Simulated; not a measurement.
A nudged elastic band was laid between two geometries of Cl3FTi + H2 (7 atoms, charge 0, multiplicity 1).

These are results of RKS PBE0-D4/def2-SVP, not measurements.

```json
{"movable images": "5", "climbing image": "yes", "spring": "5.0 eV/Å²", "optimiser": "quadratic models (default)", "start path": "through a guess of the saddle point", "force threshold": "0.05 eV/Å", "iteration limit": "60", "end points": "relaxed"}
```

Image 0:

```xyz
7
Properties=species:S:1:pos:R:3
Ti 0.370 0.000 -0.165
F 0.377 0.000 1.553
Cl 2.410 0.000 -0.867
Cl -0.639 1.768 -0.886
Cl -0.639 -1.768 -0.886
H -2.858 0.000 1.389
H -2.316 0.000 1.923
```

Image 6:

```xyz
7
Properties=species:S:1:pos:R:3
Ti -0.346 0.000 -0.177
F -0.079 0.000 2.049
Cl 1.842 0.000 -0.035
Cl -0.931 1.759 -1.255
Cl -0.931 -1.759 -1.255
H -1.807 0.000 0.782
H -1.043 0.000 1.952
```

Question: Which bonds break or form, and what moves?

Answer: Bonds broken: H6–H7. Bonds formed: Ti1–H6, F2–H7. Cl3FTi + H2 becomes Cl3FH2Ti.

Question: What energy profile does the band end with?

Answer: The forces met the threshold. The highest image is number 5 of 0 to 6, 1.89 eV above the first end and 0.01 eV above the last; the last end lies 1.88 eV above the first. A vibrational analysis at the climbing image gives 2 clearly imaginary modes (239i, 67i cm⁻¹): a point of higher order. A lower path may pass nearby, or the ends, which weren't checked, may share the extra mode. The orbitals stay closed-shell, which can raise the energy where a bond breaks towards radicals; this wasn't checked here.

```csv
image,path coordinate (Å),energy (eV),H6–H7 (Å),Ti1–H6 (Å),F2–H7 (Å)
0,0.00,0.00,0.76,3.58,2.72
1,0.51,0.02,0.76,3.09,2.51
2,1.02,0.11,0.76,2.64,2.17
3,1.53,0.42,0.77,2.27,1.85
4,2.05,1.27,0.84,1.97,1.47
5,2.56,1.89,1.22,1.78,1.02
6,2.77,1.88,1.40,1.75,0.97
```

Question: What is the geometry of the highest image?

Answer: 
```xyz
7
Properties=species:S:1:pos:R:3:forces:R:3
Ti -0.329 0.000 -0.129 0.05 0.00 0.00
F -0.045 0.000 2.001 -0.03 0.00 -0.04
Cl 1.857 0.000 -0.121 0.00 0.00 0.00
Cl -0.961 1.758 -1.179 -0.01 0.01 -0.01
Cl -0.961 -1.758 -1.179 -0.01 -0.01 -0.01
H -1.813 0.000 0.862 0.02 0.00 0.03
H -1.044 0.000 1.806 -0.02 0.00 0.02
```

The run took 2.4 min on 4 threads of Arm Neoverse V1, with other jobs on the host, peak memory 0.31 GiB.
